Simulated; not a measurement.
Lr61+, 42 electrons, occupied as [Kr] 4d6.

Calculated with a radial shooting solver on a logarithmic mesh with Libxc functionals: scalar-relativistic Kohn-Sham, LB94 model potential, spin-polarised, spherical densities, finite nucleus; open shells are filled with parallel spins first (spin-orbit coupling, left out, can overturn this in heavy ions); Fermi nuclear charge, rms radius 5.95 fm (estimated from 0.836 A^(1/3) + 0.57 fm).

Energy parts (eV):
kinetic: 1188219.03
electron-nucleus: -2286440.11
Hartree: 171037.72
(The LB94 potential has no energy functional, so no total or exchange-correlation energy is given.)

Orbitals (lengths in bohr, moments of r in powers of bohr; r(max) is where P^2 peaks; r(90%) holds 90 % of the orbital's charge):
orbital  occ.  eigenvalue (eV)  r(90%)      <r>    r(max)
1s down     1        -157738.4  0.0214  0.01141  0.006484
1s up       1        -157738.1  0.0214  0.01141  0.006484
2s up       1        -33723.78  0.0752  0.04781   0.04010
2s down     1        -33721.96  0.0752  0.04780   0.04010
2p up       3        -27447.03  0.0759  0.04623   0.03562
2p down     3        -27445.37  0.0759  0.04623   0.03562
3s up       1        -11337.27   0.181   0.1229    0.1142
3s down     1        -11334.80   0.181   0.1229    0.1142
3p up       3        -9623.475   0.193   0.1292    0.1197
3p down     3        -9621.797   0.193   0.1293    0.1198
3d up       5        -8421.759   0.182   0.1180   0.09831
3d down     5        -8417.625   0.182   0.1181   0.09837
4s up       1        -5221.909   0.353   0.2489    0.2444
4s down     1        -5213.102   0.353   0.2487    0.2441
4p up       3        -4607.508   0.381   0.2665    0.2626
4p down     3        -4597.461   0.381   0.2663    0.2624
4d up       5        -4132.666   0.387   0.2656    0.2589
4d down     1        -4123.297   0.386   0.2653    0.2587

The highest occupied level is 4d down at -4123.3 eV. Summed over all electrons, <r^2> = 1.441 bohr^2, which gives a Langevin (diamagnetic) susceptibility term of -1.14 x 10^-6 cm^3/mol. The electron density at the nucleus is 1.784e+07 e/bohr^3 (large components only).

Time and hardware: the calculation behind this took 0.19 s of wall time on one thread (processor not recorded).
